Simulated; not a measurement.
Cost and result up the ladder for mer-Cr(maa)3 (C15H21CrO9) (46 atoms). The state is a quartet with charge 0. Geometry: PBE-D4/def2-SVP.

Cartesian coordinates in Å:
```
C -2.7719 0.5651 -0.2226
C -3.9310 1.2425 -0.9175
C -3.0094 -0.2631 0.8836
C -1.9656 -0.9254 1.5820
C -1.3365 -2.3544 3.3540
C 1.4030 2.2684 -1.6454
C 1.9840 2.7175 -2.9656
C 1.3650 3.1528 -0.5598
C 0.8280 2.7922 0.7032
C 0.3396 3.4222 2.9264
C 2.4220 -1.6482 0.1015
C 3.7616 -1.8895 0.7586
C 1.8933 -2.6028 -0.7783
C 0.6445 -2.4337 -1.4309
C -0.9621 -3.2926 -2.9346
Cr 0.1196 0.1247 -0.1673
O -1.6169 0.8207 -0.7322
O -2.3663 -1.6757 2.6308
O -0.7252 -0.8815 1.3266
O 0.9709 1.0534 -1.6366
O 0.8729 3.7587 1.6431
O 0.3215 1.6756 1.0293
O 1.8577 -0.5361 0.4242
O 0.2894 -3.4388 -2.2577
O -0.1540 -1.4543 -1.3175
H -3.7659 2.3393 -0.9209
H -3.9569 0.9236 -1.9798
H -4.9043 1.0180 -0.4440
H -4.0328 -0.4161 1.2463
H -1.8483 -2.8999 4.1674
H -0.6023 -1.6371 3.7744
H -0.7880 -3.0633 2.7006
H 2.7843 2.0142 -3.2733
H 1.1977 2.6662 -3.7467
H 2.3905 3.7445 -2.9245
H 1.7628 4.1690 -0.6649
H 0.4640 4.3253 3.5508
H 0.8852 2.5670 3.3748
H -0.7330 3.1486 2.8550
H 4.4382 -1.0400 0.5338
H 3.6311 -1.9075 1.8603
H 4.2343 -2.8336 0.4316
H 2.4542 -3.5190 -0.9975
H -1.0691 -4.1922 -3.5672
H -0.9738 -2.3774 -3.5606
H -1.8020 -3.2275 -2.2130
```

The program on 2 threads of AMD EPYC 7R13 on a shared host and a share (18 GiB) of an NVIDIA H100 80GB HBM3. Times are rough, and most runs start from the orbitals of an earlier one. PBE0-D4/def2-TZVP serves as the yardstick here, not as an exact answer. Differences are given only for rows in sets of like size (and for xTB, whose basis is part of the method), since another set adds its own error. Binding counts from free atoms at the same level (C triplet, Cr septet, O triplet, H doublet; other spins of the atoms weren't run), without zero-point energy or a counterpoise term.

Correlated methods freeze 29 core orbitals; core or outer-core shells of Cr are correlated, in sets that lack core-valence functions. The rows differ in basis, and correlated rows in double-zeta sets carry the largest basis error. Single mean-field runs in def2-SVP, def2-TZVP are fitted with def2-universal-jkfit. No other spin state of charge 0 was run.

Correlated methods converge slowly with the basis, most of all in double-zeta sets.

```json
{"level": "r2SCAN-D4/def2-TZVP", "functions": "915", "binding energy per atom (eV)": "4.67", "difference from PBE0-D4/def2-TZVP (eV)": "0.01"}
{"level": "HF/STO-3G", "functions": "159", "binding energy per atom (eV)": "3.82", "difference from PBE0-D4/def2-TZVP (eV)": "–"}
{"level": "PBE-D4/def2-TZVP (with forces)", "functions": "915", "binding energy per atom (eV)": "4.81", "difference from PBE0-D4/def2-TZVP (eV)": "0.15"}
{"level": "PBE0-D4/def2-SVP", "functions": "472", "binding energy per atom (eV)": "4.74", "difference from PBE0-D4/def2-TZVP (eV)": "–"}
{"level": "MP2/def2-SVP", "functions": "472", "binding energy per atom (eV)": "4.53", "difference from PBE0-D4/def2-TZVP (eV)": "–"}
{"level": "PBE0-D4/def2-TZVP", "functions": "915", "binding energy per atom (eV)": "4.66", "difference from PBE0-D4/def2-TZVP (eV)": "0.00"}
{"level": "LDA (SPW92)/def2-TZVP", "functions": "915", "binding energy per atom (eV)": "5.44", "difference from PBE0-D4/def2-TZVP (eV)": "0.78"}
{"level": "PBE-D4/def2-SVP", "functions": "472", "binding energy per atom (eV)": "4.89", "difference from PBE0-D4/def2-TZVP (eV)": "–"}
```

Task: Estimate how long each takes.

Result: HF/STO-3G 4.1 s; PBE-D4/def2-SVP 6.5 s; LDA (SPW92)/def2-TZVP 8.5 s; PBE-D4/def2-TZVP (with forces) 9.5 s; PBE0-D4/def2-SVP 10 s; PBE0-D4/def2-TZVP 11 s; r2SCAN-D4/def2-TZVP 12 s; MP2/def2-SVP 14 s. On shared hardware such times vary by a factor of up to 3.
